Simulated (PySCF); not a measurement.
## How methods differ on the ionisation energy of Cf⁷⁹⁺

Cf⁷⁹⁺ [Ar] 3d1 [3d3/2^1, M_J = 3/2] → Cf⁸⁰⁺ [Ar], as a difference of total energies. All numbers are calculated (PySCF 2.14, the two-component X2C-1e Hamiltonian, in an uncontracted even-tempered set (15 s from 32 bohr⁻², ratio 2.8; 13 p from 42 bohr⁻², ratio 2.8; 8 d from 42 bohr⁻², ratio 2.8; 3 f from 130 bohr⁻², ratio 3)). Correlated levels: [Ne] frozen; the 72 highest virtual spinors dropped. "Screened" scales the spin-orbit matrix elements by Boettger's factors to mimic the two-electron term; Breit and QED terms are absent.

| method | ionisation energy (eV) |
| --- | --- |
| GHF (spin-free) | 10579.0 |
| GMP2 (spin-free) | 10578.7 |
| GHF (screened spin-orbit) | 10750.1 |
| GMP2 (screened spin-orbit) | 10749.8 |

Breit and QED terms and the two-electron picture change are absent.

The spin-free rows lack the spin-orbit shift.

For comparison: 10740 ± 140 eV (theoretical estimate listed by NIST; NIST Atomic Spectra Database, ionization energies).
